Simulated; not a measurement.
Results of a calculation; reference values are marked as such.
Species: Ds. Configuration: [Rn] 5f14 6d9 7s1 (a chosen configuration; the ground configuration is not known).

Code: a radial shooting solver on a logarithmic mesh with Libxc functionals. Model: Dirac Kohn-Sham, PBEsol, spin-unpolarised, spherical densities, finite nucleus; open shells are shared between the two j in proportion to 2j + 1; Fermi nuclear charge, rms radius 6.05 fm (estimated from 0.836 A^(1/3) + 0.57 fm).

Energy parts (eV):
total: -1225919.64
kinetic: 1714345.86
electron-nucleus: -3362651.14
Hartree: 440544.39
exchange-correlation: -18158.74

Orbitals (lengths in bohr, moments of r in powers of bohr; r(90%) holds 90 % of the orbital's charge):
| orbital | occ. | eigenvalue (eV) | <r^4> | <1/r> | <r> | r(90%) |
|---|---|---|---|---|---|---|
| 1s1/2 | 2 | -182135.8 | 7.027e-08 | 177.5 | 0.01017 | 0.0193 |
| 2s1/2 | 2 | -36668.29 | 8.534e-06 | 47.24 | 0.04173 | 0.0673 |
| 2p1/2 | 2 | -35713.92 | 4.484e-06 | 47.79 | 0.03253 | 0.0569 |
| 2p3/2 | 4 | -25934.69 | 0.00001274 | 28.13 | 0.04556 | 0.0743 |
| 3s1/2 | 2 | -9764.993 | 0.0003067 | 16.63 | 0.1103 | 0.164 |
| 3p1/2 | 2 | -9295.893 | 0.0002479 | 16.67 | 0.1021 | 0.156 |
| 3p3/2 | 4 | -6942.216 | 0.0005261 | 11.43 | 0.1253 | 0.188 |
| 3d3/2 | 4 | -6200.791 | 0.0003177 | 11.34 | 0.1069 | 0.167 |
| 3d5/2 | 6 | -5789.018 | 0.0003853 | 10.53 | 0.1133 | 0.175 |
| 4s1/2 | 2 | -2751.720 | 0.005788 | 7.086 | 0.2369 | 0.340 |
| 4p1/2 | 2 | -2522.869 | 0.005589 | 7.011 | 0.2324 | 0.338 |
| 4p3/2 | 4 | -1857.498 | 0.01070 | 5.228 | 0.2751 | 0.397 |
| 4d3/2 | 4 | -1499.208 | 0.01021 | 5.061 | 0.2667 | 0.394 |
| 4d5/2 | 6 | -1389.592 | 0.01196 | 4.772 | 0.2782 | 0.409 |
| 4f5/2 | 6 | -918.6477 | 0.009960 | 4.556 | 0.2577 | 0.393 |
| 4f7/2 | 8 | -886.6523 | 0.01072 | 4.449 | 0.2631 | 0.400 |
| 5s1/2 | 2 | -694.1157 | 0.08545 | 3.267 | 0.4706 | 0.663 |
| 5p1/2 | 2 | -592.8441 | 0.09391 | 3.165 | 0.4790 | 0.680 |
| 5p3/2 | 4 | -405.1805 | 0.1800 | 2.472 | 0.5640 | 0.799 |
| 5d3/2 | 4 | -257.2106 | 0.2443 | 2.266 | 0.5996 | 0.865 |
| 5d5/2 | 6 | -230.3615 | 0.2900 | 2.146 | 0.6258 | 0.903 |
| 5f5/2 | 6 | -57.8793 | 0.7246 | 1.751 | 0.7450 | 1.13 |
| 5f7/2 | 8 | -52.5189 | 0.8078 | 1.704 | 0.7637 | 1.16 |
| 6s1/2 | 2 | -117.1323 | 1.607 | 1.428 | 0.9782 | 1.38 |
| 6p1/2 | 2 | -81.9229 | 2.224 | 1.313 | 1.052 | 1.50 |
| 6p3/2 | 4 | -45.3602 | 5.334 | 1.009 | 1.299 | 1.86 |
| 6d3/2 | 3.6 | -7.3407 | 29.89 | 0.7125 | 1.836 | 2.83 |
| 6d5/2 | 5.4 | -4.9235 | 48.55 | 0.6463 | 2.027 | 3.18 |
| 7s1/2 | 1 | -8.0699 | 102.1 | 0.4832 | 2.647 | 3.91 |

The highest occupied level is 6d5/2 at -4.924 eV. The density falls to 0.001 e/bohr^3 at r = 4.44 bohr. Summed over all electrons, <r^2> = 79.96 bohr^2, which gives a Langevin (diamagnetic) susceptibility term of -63.3 x 10^-6 cm^3/mol. The electron density at the nucleus is 2.913e+07 e/bohr^3.

The run behind this took 0.28 s of wall time on one thread (processor not recorded).
